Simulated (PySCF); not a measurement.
C2H5BF2O, SMILES CCOB(F)F. Heavy atoms are numbered as in [B:1]([F:2])([F:3])[O:4][CH2:5][CH3:6]. Hydrogens are named by the atom that carries them.

The structure is a stationary point at ωB97X-D3(BJ)/def2-SVP. Other conformers were not sampled.

Level of theory: PBE/def2-TZVP (PySCF).

Atomic charges (e), one atom of each kind:

| atom | meta-Löwdin | IAO | Löwdin |
|---|---|---|---|
| B1 | 0.68 | 0.77 | -1.13 |
| F2 | [?] | -0.32 | 0.34 |
| O4 | -0.36 | -0.39 | 0.39 |
| C5 (CH2) | 0.00 | -0.05 | -0.30 |
| C6 (CH3) | -0.36 | -0.44 | -0.31 |
| H on C5 | [?] | 0.14 | 0.13 |
| H on C6 | [?] | 0.15 | 0.13 |

### Question
What belongs in the gaps? (An estimate is asked for; the answer gives what the named calculation found.)

### Answer

- F2, meta-Löwdin: -0.29
- H on C5, meta-Löwdin: 0.11
- H on C6, meta-Löwdin: 0.12

### Question
Give the Mayer and Wiberg (Löwdin basis) orders of the bonds. (An estimate is asked for; the answer gives what the named calculation found.)

### Answer

| bond | Mayer | Wiberg |
|---|---|---|
| B1–F2 | 1.20 | 2.06 |
| B1–F3 | 1.24 | 2.10 |
| B1–O4 | 1.36 | 1.92 |
| O4–C5 | 0.93 | 1.33 |
| C5–C6 | 1.03 | 1.33 |
